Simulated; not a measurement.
Values are calculated unless marked as measured or tabulated.
Ag I, 47 electrons, occupied as [Kr] 4d10 5s0.5 5d0.5 (fractional occupations, a model configuration). Code: a radial shooting solver on a logarithmic mesh with Libxc functionals. Model: scalar-relativistic Kohn-Sham, BP86, spin-polarised, spherical densities, finite nucleus; open shells are filled with parallel spins first (spin-orbit coupling, left out, can overturn this in heavy ions); Fermi nuclear charge, rms radius 4.5454 fm.

Radial electron density D(r) = 4 pi r^2 rho(r):

```
   r/bohr * D(r) (the largest magnitude, 75, reaches the edge; | marks zero)
 0.002943 |     *
 0.004151 |         *
 0.005809 |               *
 0.008128 |                       *
  0.01147 |                                *
  0.01604 |                                        *
  0.02245 |                                           *
  0.03167 |                                        *
  0.04432 |                                     *
  0.06251 |                                            *
  0.08748 |                                                      *
   0.1224 |                                                  *
   0.1727 |                                     *
   0.2416 |                                         *
   0.3381 |                                         *
   0.4769 |                    *
   0.6674 |           *
   0.9414 |             *
    1.317 |       *
    1.843 |  *
      2.6 |*
    3.639 *
    5.133 *
    7.182 *
    10.05 *
    14.18 *
    19.84 *
    27.76 *
```

D(r) has 5 maxima, at r = 0.0219, 0.0963, 0.288, 0.876, 13.7 bohr, and minima at 0.0433, 0.189, 0.646, 7.24 bohr, inside which lie 2.01, 11.17, 29.01, 46.51 electrons.

The calculation behind this took 0.64 s on one thread (processor not recorded).
